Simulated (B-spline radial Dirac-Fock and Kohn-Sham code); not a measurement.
Binding energies of Md⁴³⁺

System: mendelevium as Md⁴³⁺, configuration [Kr] 4d10 4f12; nuclear rms radius 5.8921 fm (A = 258).

Method: relaxed Dirac-Fock hole states (ΔSCF) with Breit and QED corrections and a finite nucleus. Computed with a radial atomic solver. Electron correlation is not included. Energies are counted from the vacuum level.

All terms are in eV, carry their sign (relaxation lowers the binding energy) and add up to the binding energy; ⟨r⟩ is the mean radius of the orbital in the initial state.

| subshell | −ε (Koopmans) | relaxation | Breit | QED | binding energy | ⟨r⟩ (bohr) |
| --- | --- | --- | --- | --- | --- | --- |
| K | 148359.3 | -90.70 | -667.91 | -359.13 | 147241.5 | 0.012 |
| L1 | 30286.4 | -45.85 | -88.05 | -63.49 | 30089.1 | 0.049 |
| L2 | 29341.9 | -52.25 | -145.86 | -8.33 | 29135.4 | 0.039 |
| L3 | 23171.5 | -44.26 | -71.75 | -9.09 | 23046.4 | 0.050 |
| M1 | 9147.2 | -19.23 | -19.00 | -14.99 | 9093.9 | 0.127 |
| M2 | 8715.5 | -20.90 | -31.29 | -2.50 | 8660.8 | 0.119 |
| M3 | 7237.8 | -17.05 | -14.75 | -2.64 | 7203.3 | 0.139 |
| M4 | 6576.7 | -20.57 | -13.85 | 0.83 | 6543.2 | 0.119 |
| M5 | 6296.2 | -19.34 | -9.49 | 0.17 | 6267.6 | 0.125 |
| N1 | 3597.5 | -4.07 | -5.47 | -4.34 | 3583.6 | 0.270 |
| N2 | 3395.8 | -4.33 | -8.71 | -0.69 | 3382.0 | 0.266 |
| N3 | 2969.4 | -3.10 | -3.88 | -0.77 | 2961.7 | 0.301 |
| N4 | 2654.0 | -3.52 | -3.36 | 0.20 | 2647.3 | 0.292 |
| N5 | 2576.3 | -3.15 | -2.19 | 0.03 | 2570.9 | 0.302 |
| N6,7 | 2161.2 | -3.93 | -0.85 | 0.17 | 2156.6 | 0.283 |

For the deepest level, K (1s), the Breit terms make up -0.454 % of the binding energy, QED -0.244 % and orbital relaxation -0.062 %.

Going to the tabulated ground configuration of the next ion removes an electron from N6,7 (4f), computed at 2156.6 eV. NIST lists 2020 ± 100 eV as the ionisation energy of this species (theoretical), -136.60 eV from the computed value. Where a p, d or f shell is open in either ion the computed value averages over both j values and all terms, while the table refers to the lowest levels; that difference holds spin-orbit splitting (largest in heavy or highly charged ions), term energies where several electrons share open shells, and correlation, and it can reach 10 % or more.
